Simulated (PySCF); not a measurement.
Several orderings of computed values.

Species are written as SMILES; each is one conformer at its optimised geometry, gas phase, non-relativistic unless stated. Electronic properties by PySCF.

Dipoles, sizes and rotational constants follow the conformer. The torsions of the flexible species, by atom-mapped SMILES:
- `[CH3:1][C:2]#[C:3][Si@@H:4]([CH2:5][SiH3:6])[Si@H:7]([F:8])[SiH3:9]`: C3–Si4–C5–Si6 -175°, C3–Si4–Si7–F8 175°
- `[CH3:1][CH2:2][C@@H:3]([CH3:4])[Si@H:5]([NH2:6])[NH:7][CH3:8]`: C1–C2–C3–C4 177°, C2–C3–Si5–N6 -52°, C3–Si5–N7–C8 -64°, H–N6–Si5–C3 54°, H–N6–Si5–C3 -173°
- `[CH2:1]=[CH:2]/[CH:3]=[CH:4]\[Si:5]([SiH3:6])([SiH3:7])[SiH2:8][F:9]`: C1–C2–C3–C4 180°, C3–C4–Si5–Si6 -68°, C4–Si5–Si8–F9 -176°
- `[CH3:1][O:2][SiH2:3][CH2:4][C:5](=[C:6]=[O:7])[S:8][SiH3:9]`: C1–O2–Si3–C4 180°, O2–Si3–C4–C5 50°, Si3–C4–C5–C6 63°, C4–C5–S8–Si9 82°
- `[OH:1][C:2]1=[CH:3][C:4]([F:5])=[CH:6][CH:7][CH+:8]1`: H–O1–C2–C3 0°
- `[CH2:1]=[CH:2][c:3]1[cH:4][cH:5][cH:6][n:7]1[SiH:8][F:9]`: C1–C2–C3–C4 5°, C6–N7–Si8–F9 -120°

The conformers of `O=C1C[SiH2]O[C@@H](S[SiH3])C1`, `COC(=O)[C@@H]([SiH2]P)[SiH2]C=O` and `O=S1(=O)C=C([SiH2][SiH3])CC1` aren't listed.

(1) Rank by dipole moment, lowest first (PBE0/pcSseg-1 at GFN2-xTB geometries).
A. `[SiH3][Si]([SiH2]F)(/C=C\C=C)[SiH3]`
B. `C(C[SiH2]OC)(=C=O)S[SiH3]`
C. `CC[C@@H](C)[Si@H](N)NC`
D. `CC#C[Si@@H](C[SiH3])[Si@H](F)[SiH3]`

(2) Rank by HOMO energy, highest first (PBE0/pcSseg-1 at GFN2-xTB geometries).
A. `O=C1C[SiH2]O[C@@H](S[SiH3])C1`
B. `CO[SiH2]CC(=C=O)S[SiH3]`
C. `C=C/C=C\[Si]([SiH3])([SiH3])[SiH2]F`
D. `CC#C[Si@@H](C[SiH3])[Si@H](F)[SiH3]`
E. `C1([SiH2][SiH3])CCS(C=1)(=O)=O`
F. `COC(=O)[C@@H]([SiH2]P)[SiH2]C=O`

(3) Rank by smallest rotational constant, highest first (GFN2-xTB).
A. `OC1=CC(F)=C[CH][CH+]1` [radical]
B. `C=CC1=CC=CN1[SiH]F` [radical]
C. `CO[SiH2]CC(=C=O)S[SiH3]`
D. `C(#CC)[Si@H]([Si@H](F)[SiH3])C[SiH3]`

(4) Rank by HOMO–LUMO gap, lowest first (PBE0/pcSseg-1 at GFN2-xTB geometries).
A. `CO[SiH2]CC(=C=O)S[SiH3]`
B. `C=C/C=C\[Si]([SiH3])([SiH3])[SiH2]F`
C. `O=S1(=O)C=C([SiH2][SiH3])CC1`
D. `S([C@H]1CC(C[SiH2]O1)=O)[SiH3]`

(5) Give the two extremes of that set in kcal/mol.

## Answers

(1) C (0.38 D), A (2.80 D), D (3.34 D), B (3.64 D).

(2) B (-6.36 eV), F (-6.66 eV), A (-6.91 eV), C (-7.01 eV), D (-7.52 eV), E (-8.00 eV).

(3) A (1.223 GHz), B (0.814 GHz), C (0.595 GHz), D (0.324 GHz).

(4) A (4.98 eV), B (5.40 eV), D (5.80 eV), C (6.65 eV).

(5) `CO[SiH2]CC(=C=O)S[SiH3]`: 115 kcal/mol; `O=S1(=O)C=C([SiH2][SiH3])CC1`: 153 kcal/mol.

Run times: 9 timed runs behind this (inputs of 13 to 24 atoms) needed 59 s to 3.3 min of wall time each (median 1.8 min), on one thread of various Arm Neoverse and Intel Xeon processors. The hosts were shared with other jobs.
